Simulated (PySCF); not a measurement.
The aim was a calculation of HISn, singlet, geometry from GFN2-xTB (such geometries of metal compounds can be far from the true shape) (core potentials on I, Sn) with HF/def2-SVP, IEF-PCM(water) (PySCF).

Input for PySCF:
```python
from pyscf import gto, scf, solvent

mol = gto.Mole()
mol.atom = '''
    Sn    0.46083095    0.89762777    0.92624888
    H     0.77207408    2.26352906   -0.32437039
    I    -0.44931362   -0.88952674   -0.86769951
'''
mol.basis = 'def2-svp'
mol.ecp = {'I': 'def2-svp', 'Sn': 'def2-svp'}
mol.verbose = 4
mol.build()

mf = scf.RHF(mol)
mf = mf.PCM()
mf.with_solvent.method = 'IEFPCM-SMD'
mf.with_solvent.eps = 78.3553
mf.kernel()
```

What the program printed (banner, timings and long lists left out):

```
[INPUT]  2 H      0.772074080000   2.263529060000  -0.324370390000 AA    1.459008559076   4.277449998394  -0.612971200018 Bohr   0.0
[INPUT]  3 I     -0.449313620000  -0.889526740000  -0.867699510000 AA   -0.849079685837  -1.680961919077  -1.639714432319 Bohr   0.0

nuclear repulsion = 118.225193645012
number of shells = 23
number of NR pGTOs = 129
number of NR cGTOs = 57
basis = def2-svp
ecp = {'I': 'def2-svp', 'Sn': 'def2-svp'}

******** <class 'pyscf.solvent._attach_solvent.PCMRHF'> ********
method = PCMRHF
initial guess = minao
damping factor = 0
level_shift factor = 0
DIIS = <class 'pyscf.scf.diis.CDIIS'>
diis_start_cycle = 1
diis_space = 8
diis_damp = 0
SCF conv_tol = 1e-09
SCF conv_tol_grad = None
SCF max_cycles = 50
direct_scf = True
direct_scf_tol = 1e-13
******** <class 'pyscf.solvent.pcm.PCM'> (In testing) ********

WARN: PCM is an experimental feature. It is still in testing.
Features and APIs may be changed in the future.

lebedev_order = 29 (302 grids per sphere)
eps = 78.3553
frozen = False
Set gradient conv threshold to 3.16228e-05
Initial guess from minao.
Traceback (most recent call last):
  File "input.py", line 18, in <module>
  File "<string>", line 2, in kernel
  File "site-packages/pyscf/scf/hf.py", line 2099, in scf
  File "site-packages/pyscf/scf/hf.py", line 132, in kernel
  File "site-packages/pyscf/solvent/_attach_solvent.py", line 88, in get_veff
  File "site-packages/pyscf/solvent/ddcosmo.py", line 764, in kernel
  File "site-packages/pyscf/solvent/pcm.py", line 470, in _get_vind
  File "site-packages/pyscf/solvent/pcm.py", line 445, in build
RuntimeError: Unknown implicit solvent model: IEFPCM-SMD
```

Q: What went wrong, and how is it mended?

A: The model's name is misspelt. The program stops before any SCF cycle: `RuntimeError: Unknown implicit solvent model: IEFPCM-SMD`. Mend: 'IEF-PCM'.
```diff
 mf = mf.PCM()
-mf.with_solvent.method = 'IEFPCM-SMD'
+mf.with_solvent.method = 'IEF-PCM'
 mf.with_solvent.eps = 78.3553
```
The mended run converges to -510.62324 Eh.
